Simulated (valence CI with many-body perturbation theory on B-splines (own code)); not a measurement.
# Lv⁴³⁺: E2, M1 decay

Level of theory: valence CI with perturbative core correlation (CI+MBPT): five valence electrons over a frozen Dirac-Fock core [Xe] 4f14, a basis of 7 s, 7 p, 8 d, 6 f, 4 g, 1 h functions for each j, with the one-electron correlation potential Σ1, the two-electron term Σ2, the three-electron term Σ3, Breit, model QED; selected CI, second order for the rest (own B-spline code, finite nucleus).

No measured spectrum was set against this ion. As an estimate, large intervals hold to a few tenths of a per cent, small ones and those within an open d or f shell to about a per cent. The list stops below the first excitations out of the core. Only levels of the ground parity were solved; by the run's estimate the other parity begins above the list, which can be wrong where configurations are misplaced. The start configuration was taken from a lighter ion of the sequence.

Lines 1 to 50 of 83 in falling wavelength, among levels below 142.40 eV, chosen from the decays that carry over 1 % of a level's rate. Wavelengths and rates use the calculated energies. Electric multipoles are in the length gauge, E1 and E2 with the static RPA response of the core. Weak lines are less certain than strong ones. Lines between different terms over intervals too small for the method are left out, as are lines whose strength nearly cancels. The highest levels of a list are the least certain. Branching is blank where the lifetime is uncertain.

Levels are named by their leading jj configuration (3d3/2^4 stands for four electrons in 3d with j = 3/2), which in mixed levels can hold well under half, so a name can repeat and another be missing. Letters in brackets count levels of one name in rising energy.

| λ vac (nm) | Upper | Lower | Type | A (s⁻¹) | Branch % |
| --- | --- | --- | --- | --- | --- |
| 1225 | (5d3/2^3 5d5/2^2) J=11/2 | (5d3/2^3 5d5/2^2) J=7/2 [a] | E2 | 5.23e-07 |  |
| 479.3 | (5d3/2^3 5d5/2^2) J=9/2 | (5d3/2^3 5d5/2^2) J=7/2 [a] | M1 | 7.14e+01 | 2.9 |
| 259.6 | (5d3/2^3 5d5/2^2) J=1/2 | (5d3/2^3 5d5/2^2) J=3/2 [a] | M1 | 9.24e+02 | 12.3 |
| 160.7 | (5d3/2^3 5d5/2^2) J=5/2 [b] | (5d3/2^3 5d5/2^2) J=5/2 [a] | M1 | 1.26e+03 | 5.2 |
| 113.1 | (5d3/2^3 5d5/2^2) J=3/2 [b] | (5d3/2^3 5d5/2^2) J=3/2 [a] | M1 | 9.80e+02 | 1.2 |
| 32.73 | (5d3/2^2 5d5/2^3) J=1/2 [a] | (5d3/2^3 5d5/2^2) J=3/2 [b] | M1 | 1.36e+05 | 7.5 |
| 32.02 | (5d3/2^2 5d5/2^3) J=3/2 [a] | (5d3/2^3 5d5/2^2) J=3/2 [b] | M1 | 6.98e+04 | 3.1 |
| 31.84 | (5d3/2^2 5d5/2^3) J=5/2 [b] | (5d3/2^3 5d5/2^2) J=3/2 [b] | M1 | 6.57e+04 | 4.9 |
| 29.40 | (5d3/2^2 5d5/2^3) J=5/2 [c] | (5d3/2^3 5d5/2^2) J=3/2 [b] | M1 | 3.61e+05 | 22.7 |
| 28.81 | (5d3/2^2 5d5/2^3) J=9/2 [a] | (5d3/2^3 5d5/2^2) J=7/2 [b] | M1 | 1.37e+05 | 14.0 |
| 28.61 | (5d3/2^2 5d5/2^3) J=7/2 [a] | (5d3/2^3 5d5/2^2) J=5/2 [b] | M1 | 2.37e+05 | 16.2 |
| 28.60 | (5d3/2^2 5d5/2^3) J=5/2 [a] | (5d3/2^3 5d5/2^2) J=3/2 [a] | M1 | 7.60e+04 | 3.1 |
| 28.22 | (5d3/2^2 5d5/2^3) J=5/2 [a] | (5d3/2^3 5d5/2^2) J=7/2 [a] | M1 | 1.47e+05 | 5.9 |
| 28.14 | (5d3/2^2 5d5/2^3) J=1/2 [a] | (5d3/2^3 5d5/2^2) J=1/2 | M1 | 4.40e+05 | 24.1 |
| 27.97 | (5d3/2^2 5d5/2^3) J=1/2 [b] | (5d3/2^3 5d5/2^2) J=3/2 [b] | M1 | 5.45e+04 | 5.0 |
| 27.92 | (5d3/2^3 5d5/2^2) J=5/2 [a] | (5d3/2^4 5d5/2) J=5/2 | M1 | 1.34e+06 | 99.9 |
| 27.82 | (5d3/2^2 5d5/2^3) J=7/2 [a] | (5d3/2^3 5d5/2^2) J=9/2 | M1 | 3.23e+05 | 22.1 |
| 27.61 | (5d3/2^2 5d5/2^3) J=3/2 [a] | (5d3/2^3 5d5/2^2) J=1/2 | M1 | 1.26e+05 | 5.5 |
| 27.42 | (5d3/2^2 5d5/2^3) J=11/2 | (5d3/2^3 5d5/2^2) J=9/2 | M1 | 1.43e+05 | 14.6 |
| 27.37 | (5d3/2^2 5d5/2^3) J=5/2 [b] | (5d3/2^3 5d5/2^2) J=7/2 [b] | M1 | 1.45e+05 | 10.9 |
| 27.17 | (5d3/2^2 5d5/2^3) J=9/2 [a] | (5d3/2^3 5d5/2^2) J=9/2 | M1 | 1.36e+04 | 1.4 |
| 26.70 | (5d3/2^2 5d5/2^3) J=3/2 [a] | (5d3/2^3 5d5/2^2) J=5/2 [b] | M1 | 3.92e+05 | 17.2 |
| 26.57 | (5d3/2^2 5d5/2^3) J=5/2 [b] | (5d3/2^3 5d5/2^2) J=5/2 [b] | M1 | 4.66e+05 | 35.0 |
| 26.50 | (5d3/2^2 5d5/2^3) J=11/2 | (5d3/2^3 5d5/2^2) J=11/2 | M1 | 8.30e+05 | 85.2 |
| 26.29 | (5d3/2^2 5d5/2^3) J=7/2 [a] | (5d3/2^3 5d5/2^2) J=7/2 [a] | M1 | 5.25e+05 | 36.0 |
| 26.26 | (5d3/2^2 5d5/2^3) J=9/2 [a] | (5d3/2^3 5d5/2^2) J=11/2 | M1 | 3.19e+05 | 32.7 |
| 26.08 | (5d3/2^2 5d5/2^3) J=9/2 [b] | (5d3/2^3 5d5/2^2) J=7/2 [b] | M1 | 1.35e+05 | 9.4 |
| 25.92 | (5d3/2^2 5d5/2^3) J=5/2 [a] | (5d3/2^3 5d5/2^2) J=5/2 [a] | M1 | 2.23e+06 | 90.5 |
| 25.75 | (5d3/2^2 5d5/2^3) J=7/2 [b] | (5d3/2^3 5d5/2^2) J=7/2 [b] | M1 | 1.59e+05 | 33.6 |
| 25.71 | (5d3/2^2 5d5/2^3) J=9/2 [a] | (5d3/2^3 5d5/2^2) J=7/2 [a] | M1 | 5.01e+05 | 51.2 |
| 25.67 | (5d3/2^3 5d5/2^2) J=7/2 [a] | (5d3/2^4 5d5/2) J=5/2 | M1 | 5.96e+05 | 99.5 |
| 25.63 | (5d3/2^2 5d5/2^3) J=3/2 [b] | (5d3/2^3 5d5/2^2) J=1/2 | M1 | 7.18e+04 | 11.6 |
| 25.55 | (5d3/2^2 5d5/2^3) J=5/2 [c] | (5d3/2^3 5d5/2^2) J=7/2 [b] | M1 | 4.66e+05 | 29.3 |
| 25.39 | (5d3/2^2 5d5/2^3) J=1/2 [a] | (5d3/2^3 5d5/2^2) J=3/2 [a] | M1 | 1.25e+06 | 68.3 |
| 25.37 | (5d3/2^3 5d5/2^2) J=3/2 [a] | (5d3/2^4 5d5/2) J=5/2 | M1 | 1.20e+06 | 100.0 |
| 25.32 | (5d3/2^2 5d5/2^3) J=13/2 | (5d3/2^3 5d5/2^2) J=11/2 | M1 | 1.91e+05 | 98.4 |
| 25.04 | (5d3/2^2 5d5/2^3) J=7/2 [b] | (5d3/2^3 5d5/2^2) J=5/2 [b] | M1 | 2.39e+04 | 5.1 |
| 24.96 | (5d3/2^2 5d5/2^3) J=3/2 [a] | (5d3/2^3 5d5/2^2) J=3/2 [a] | M1 | 1.11e+06 | 48.7 |
| 24.85 | (5d3/2^2 5d5/2^3) J=5/2 [c] | (5d3/2^3 5d5/2^2) J=5/2 [b] | M1 | 4.85e+04 | 3.0 |
| 24.84 | (5d3/2^2 5d5/2^3) J=5/2 [b] | (5d3/2^3 5d5/2^2) J=3/2 [a] | M1 | 1.88e+05 | 14.1 |
| 24.84 | (5d3/2^2 5d5/2^3) J=3/2 [b] | (5d3/2^3 5d5/2^2) J=5/2 [b] | M1 | 3.73e+05 | 60.3 |
| 24.73 | (5d3/2^2 5d5/2^3) J=9/2 [b] | (5d3/2^3 5d5/2^2) J=9/2 | M1 | 8.15e+05 | 56.8 |
| 24.56 | (5d3/2^2 5d5/2^3) J=5/2 [b] | (5d3/2^3 5d5/2^2) J=7/2 [a] | M1 | 4.43e+05 | 33.3 |
| 24.55 | (5d3/2^2 5d5/2^3) J=1/2 [b] | (5d3/2^3 5d5/2^2) J=1/2 | M1 | 5.65e+05 | 52.0 |
| 24.43 | (5d3/2^2 5d5/2^3) J=7/2 [b] | (5d3/2^3 5d5/2^2) J=9/2 | M1 | 2.58e+05 | 54.7 |
| 24.37 | (5d3/2^3 5d5/2^2) J=9/2 | (5d3/2^4 5d5/2) J=5/2 | E2 | 2.40e+03 | 96.6 |
| 24.29 | (5d3/2^2 5d5/2^3) J=7/2 [a] | (5d3/2^3 5d5/2^2) J=5/2 [a] | M1 | 3.58e+05 | 24.5 |
| 24.25 | (5d3/2^2 5d5/2^3) J=7/2 [c] | (5d3/2^3 5d5/2^2) J=7/2 [b] | M1 | 3.11e+05 | 41.1 |
| 23.98 | (5d3/2^2 5d5/2^3) J=9/2 [b] | (5d3/2^3 5d5/2^2) J=11/2 | M1 | 2.62e+05 | 18.2 |
| 23.83 | (5d3/2^2 5d5/2^3) J=3/2 [c] | (5d3/2^3 5d5/2^2) J=3/2 [b] | M1 | 2.04e+05 | 47.0 |

The calculation behind this took 4.8 min (wall time) on one thread of Arm Neoverse V1. The host was shared, so the time is rough.
